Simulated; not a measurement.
Problem. All-electron atom: Pa2+ in [Rn] 5f1.5 6d1 7p0.5 (fractional occupations, a model configuration). Method: Dirac Kohn-Sham, PBEsol, spin-unpolarised, spherical densities, point nucleus; open shells are shared between the two j in proportion to 2j + 1; computed with a radial shooting solver on a logarithmic mesh with Libxc functionals. Some entries of the table are withheld. Estimate them.

orbital,occ.,eigenvalue (eV),<r> (bohr)
1s1/2,2,-112774.0,0.01386
2s1/2,2,-20986.79,0.05746
2p1/2,2,-20226.67,0.04661
2p3/2,4,-16600.97,0.05670
3s1/2,2,-5288.966,0.1496
3p1/2,2,(1),0.1406
3p3/2,4,(2),0.1588
3d3/2,4,-3565.508,0.1370
3d5/2,6,-3395.597,0.1424
4s1/2,2,-1349.174,0.3257
4p1/2,2,-1194.775,0.3243
4p3/2,4,-978.7640,0.3606
4d3/2,4,-732.6449,0.3580
4d5/2,6,-692.8200,0.3689
4f5/2,6,-369.5902,0.3597
4f7/2,8,-359.3232,0.3652
5s1/2,2,-309.8042,0.6823
5p1/2,2,-250.4766,(3)
5p3/2,4,-200.0539,(4)
5d3/2,4,(5),0.8901
5d5/2,6,(6),0.9184
6s1/2,2,-61.1716,1.501
6p1/2,2,-43.9834,1.672
6p3/2,4,-35.4430,1.889
5f5/2,0.642857,-18.2679,1.468
5f7/2,0.857143,-17.4980,1.504
6d3/2,0.4,-15.9726,2.645
6d5/2,0.6,-15.2526,2.744
7p1/2,0.166667,-11.7863,4.123
7p3/2,0.333333,-10.4609,4.565

Solution. 
(1) 3p1/2 eigenvalue (eV): -4944.522
(2) 3p3/2 eigenvalue (eV): -4111.612
(3) 5p1/2 <r> (bohr): 0.7113
(4) 5p3/2 <r> (bohr): 0.7905
(5) 5d3/2 eigenvalue (eV): -113.4306
(6) 5d5/2 eigenvalue (eV): -105.9841

Run time: the calculation behind this took 0.27 s of wall time on one thread (processor not recorded).
